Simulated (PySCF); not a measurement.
Lowest singlet excitation (eV) of eight silicon and germanium compounds: TDA-PBE beside TDA-B3LYP, computed with PySCF for isolated molecules in the bases named; differences from unrounded values. The eight are the first of their class met in an unordered collection, after screening for sound electronic states; none was chosen by its value. Each molecule has one DFT geometry for both levels.

```json
[
 {"molecule": "C2H9ClOSi2, SMILES [SiH2]([SiH2]Cl)OCC", "basis": "def2-SVPD", "TDA-B3LYP": "5.87", "TDA-PBE": "___", "difference": "___"},
 {"molecule": "CH9FN2Si2, SMILES N[SiH2]N[SiH2]CF", "basis": "def2-SVPD", "TDA-B3LYP": "6.05", "TDA-PBE": "___", "difference": "___"},
 {"molecule": "C3H6OSi, SMILES C#C[Si@@H](C)O", "basis": "def2-SVPD", "TDA-B3LYP": "5.82", "TDA-PBE": "5.66", "difference": "-0.16"},
 {"molecule": "CH₅Ge₂N, SMILES [CH]1=[N][GeH2][GeH2]1", "basis": "def2-SVPD", "TDA-B3LYP": "3.80", "TDA-PBE": "3.70", "difference": "-0.10"},
 {"molecule": "FH₇N₂Si₂, SMILES N[SiH2]N[SiH2]F", "basis": "def2-SVPD", "TDA-B3LYP": "6.25", "TDA-PBE": "5.70", "difference": "-0.55"},
 {"molecule": "BrH3SeSi, SMILES [SiH3][Se]Br", "basis": "def2-SVPD", "TDA-B3LYP": "2.48", "TDA-PBE": "___", "difference": "___"},
 {"molecule": "GeH4OSe, SMILES O[Se][GeH3]", "basis": "def2-SVPD", "TDA-B3LYP": "3.53", "TDA-PBE": "3.40", "difference": "-0.13"},
 {"molecule": "C4H10OSi, SMILES C[C@@H]1[Si@@H](CO1)C", "basis": "def2-SVPD", "TDA-B3LYP": "5.90", "TDA-PBE": "5.16", "difference": "-0.74"}
]
```

**Question.** Some entries are withheld; supply them. (An estimate is asked for; the answer gives what the named calculation found.)

**Answer.** 
- CH9FN2Si2, SMILES N[SiH2]N[SiH2]CF, TDA-PBE: 5.42
- CH9FN2Si2, SMILES N[SiH2]N[SiH2]CF, difference: -0.62
- BrH3SeSi, SMILES [SiH3][Se]Br, TDA-PBE: 2.38
- BrH3SeSi, SMILES [SiH3][Se]Br, difference: -0.09
- C2H9ClOSi2, SMILES [SiH2]([SiH2]Cl)OCC, TDA-PBE: 5.11
- C2H9ClOSi2, SMILES [SiH2]([SiH2]Cl)OCC, difference: -0.77

TDA-PBE lies below TDA-B3LYP in 8 and above it in 0 of the eight; the mean signed difference is -0.40 and the largest -0.77 eV.
